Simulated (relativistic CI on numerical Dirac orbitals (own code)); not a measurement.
# Slater and spin-orbit integrals, Rf LIV

Computed by Dirac-Coulomb-Breit CI, separate exchange-only KLI orbitals for each configuration, QED by a radiative potential, unscaled Slater integrals (own radial code, finite nucleus).

Slater integrals F^k, G^k are unscaled and averaged over j, outside the closed core [Ar] 3d10 4p6 4d10; ζ comes from projecting the Hamiltonian with its Breit term on Σ l·s of the shell.

- 4s2.4f5: F^2(4f,4f) = 420560, F^4(4f,4f) = 276090, F^6(4f,4f) = 202560, ζ(4f) = 66185 cm⁻¹; <r>(4f) = 0.2535, <r^2>(4f) = 0.07289 (bohr units).
- 4s2.4f4.5s: F^2(4f,4f) = 422920, F^4(4f,4f) = 277730, F^6(4f,4f) = 203790, ζ(4f) = 67055, G^3(4f,5s) = 56205 cm⁻¹; <r>(4f) = 0.2523, <r^2>(4f) = 0.07218, <r>(5s) = 0.4461, <r^2>(5s) = 0.2227 (bohr units).
- 4s2.4f4.5p: F^2(4f,4f) = 423130, F^4(4f,4f) = 277880, F^6(4f,4f) = 203910, ζ(4f) = 67148, F^2(4f,5p) = 172260, G^2(4f,5p) = 48283, G^4(4f,5p) = 47163, ζ(5p) = 1.1275e+06 cm⁻¹; <r>(4f) = 0.2522, <r^2>(4f) = 0.07212, <r>(5p) = 0.477, <r^2>(5p) = 0.2559 (bohr units).

Averages of the first 8 configurations, taken without configuration mixing, which lowers the lowest level and can move excited configurations by several eV; other configurations of the list can lie among them:

```
Configuration  Parity  States  Average energy above the lowest level (eV)
      4s2.4f5     odd    2002                                        93.5
   4s2.4f4.5s    even    2002                                       640.4
   4s2.4f4.5p     odd    6006                                       877.9
  4s2.4f3.5s2     odd     364                                      1205.4
       4s.4f6    even    6006                                      1662.9
4s2.4f3.5s.5p    even    4368                                      1438.4
  4s2.4f3.5p2     odd    5460                                      1680.9
   4s2.4f4.6s    even    2002                                      1545.6
```

Time and hardware: the calculation behind this needed 1.8 s of wall time on one thread (processor not recorded).
